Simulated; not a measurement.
Mo4+, configuration [Kr] 4d1 5s1 (not the ground configuration). Calculated with a radial shooting solver on a logarithmic mesh with Libxc functionals: scalar-relativistic Kohn-Sham, BLYP, spin-polarised, spherical densities, finite nucleus; open shells are filled with parallel spins first (spin-orbit coupling, left out, can overturn this in heavy ions); Fermi nuclear charge, rms radius 4.4091 fm.

Unscreened Slater integrals over Kohn-Sham orbitals (hartree). They are taken over the spin-up orbitals.

\begin{tabular}{lr}
integral & value \\ \hline
F0(5s,5s) & 0.36534 \\
F0(5s,4d) & 0.42921 \\
G2(5s,4d) & 0.080946 \\
F0(5s,4p) & 0.44715 \\
G1(5s,4p) & 0.040230 \\
F0(5s,4s) & 0.45309 \\
G0(5s,4s) & 0.026960 \\
F0(4d,4d) & 0.60694 \\
F2(4d,4d) & 0.31085 \\
F4(4d,4d) & 0.20574 \\
F0(4d,4p) & 0.67017 \\
F2(4d,4p) & 0.33625 \\
G1(4d,4p) & 0.42154 \\
G3(4d,4p) & 0.25952 \\
F0(4d,4s) & 0.69157 \\
G2(4d,4s) & 0.30842 \\
F0(4p,4p) & 0.76069 \\
F2(4p,4p) & 0.40206 \\
F0(4p,4s) & 0.79351 \\
G1(4p,4s) & 0.54011 \\
F0(4s,4s) & 0.83180 \\
\end{tabular}

Derived for the open shells (J is the average intra-shell exchange parameter used in DFT+U). 4d: Racah B = F2/49 - 5 F4/441 = 0.004011 hartree, C = 35 F4/441 = 0.01633 hartree, C/B = 4.07, F4/F2 = 0.662, J = (F2 + F4)/14 = 0.03690 hartree.

Cost: the calculation behind this took 0.29 s (wall time) on one thread (processor not recorded).
